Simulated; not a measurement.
All-electron atom: Ni II in [Ar] 3d9.

All-electron calculation, non-relativistic Kohn-Sham, PBEsol, spin-polarised, spherical densities, point nucleus; open shells are filled with parallel spins first. Program: a radial shooting solver on a logarithmic mesh with Libxc functionals.

Energy parts (eV):
| part | energy |
|---|---|
| total | -40994.234 |
| kinetic | 40960.257 |
| electron-nucleus | -97797.851 |
| Hartree | 17516.213 |
| exchange-correlation | -1672.853 |

Orbitals (lengths in bohr, moments of r in powers of bohr):
orbital  occ.  eigenvalue (eV)   <1/r>
1s up       1        -8117.483   27.50
1s down     1        -8117.482   27.50
2s up       1        -964.2936   5.944
2s down     1        -963.7430   5.947
2p up       3        -842.4136   5.906
2p down     3        -842.0043   5.908
3s up       1        -111.2657   1.876
3s down     1        -110.2129   1.874
3p up       3         -74.2126   1.745
3p down     3         -73.1761   1.742
3d up       5         -13.4657   1.320
3d down     4         -12.5429   1.305
4s up       0         -11.2601  0.4810
4s down     0         -11.0026  0.4747
4p up       0          -6.3064  0.3611
4p down     0          -6.1658  0.3547

The highest occupied level is 3d down at -12.543 eV. The electron density at the nucleus is 1.492e+04 e/bohr^3. The density falls to 0.001 e/bohr^3 at r = 3.36 bohr.

The calculation behind this needed 0.22 s of wall time on one thread (processor not recorded).
